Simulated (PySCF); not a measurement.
Structure problem from calculated spectra and properties.

Elements present: C, H, N and O. Monoisotopic mass: 113.0113 u.

* Rotational structure: rotational constants A, B, C: 5.514, 1.762, 1.335 GHz [PBE0-D3(BJ)/def2-TZVP]
* 13C NMR: chemical shifts (computed TMS as zero) by class: 161.5 (1 C), 150.6 (1 C), 118.9 (1 C), 118.7 (1 C) ppm [GIAO B97-2/pcSseg-2]
* 1H NMR: chemical shifts (computed TMS as zero) by class: 7.52 (1 H), 7.50 (1 H), 6.74 (1 H) ppm [GIAO B97-2/pcSseg-2]
* Dipole: 5.15 D [B97-2/pcSseg-2]
* NMR, other nuclei: isotropic shieldings of nuclei other than C and H, by class: -116 (1 N), -274 (2 O), 33 (1 O) ppm [GIAO B97-2/pcSseg-2]

Electronic properties: PySCF, gas phase, density fitting. Levels stand in brackets. Geometry: PBE0-D3(BJ)/def2-TZVP; no solvent, vibrations or thermal averaging. NMR classes are plain means over equivalent atoms (diastereotopic ones count apart unless rotation or inversion swaps them), as if these changed places fast.

Task: Which formula fits the mass and the elements?

Result: C4H3NO3 (calculated 113.0113). No other formula that holds each of these elements comes within 0.0003 u with a fitting electron parity and a possible valence count.

Task: Propose a structure and show how it fits.

Result: Numbering: `[O:1]=[N+:2]([O-:3])[c:4]1[cH:5][cH:6][cH:7][o:8]1`. 4 carbons fall into 4 classes; from least to most shielded: aromatic carbon bearing nitrogen [C4] (161.5 ppm), aromatic CH next to a ring oxygen [C7] (150.6 ppm), aromatic CH carbon [C6] (118.9 ppm), aromatic CH carbon [C5] (118.7 ppm). Hydrogen classes from least to most shielded: 1 H on an aromatic CH next to a ring oxygen, C7 (7.52 ppm), 1 H on an aromatic CH carbon, C5 (7.50 ppm), 1 H on an aromatic CH carbon, C6 (6.74 ppm). The other shieldings belong to: -116 ppm, nitro nitrogen [N2]; -274 ppm, nitro oxygen [O1/O3]; 33 ppm, furan-type oxygen [O8]. The optimised geometry has point group Cs and is an asymmetric top. Structure: `O=[N+]([O-])c1ccco1`. The assignments are read from this structure; whether some other isomer fits the data as well wasn't checked.

Shape of the structure used: `[O:1]=[N+:2]([O-:3])[c:4]1[cH:5][cH:6][cH:7][o:8]1`: O1–N2–C4–C5 -179°.

Wall time of the runs with 11 atoms in the input: B97-2/pcSseg-2 NMR shielding, 46 s; PBE0-D3(BJ)/def2-TZVP geometry optimisation, 6.1 min. They ran on one thread of Arm Neoverse V1. The times give a sense of scale, and aren't a controlled comparison. The hosts were shared, so the times are rough.
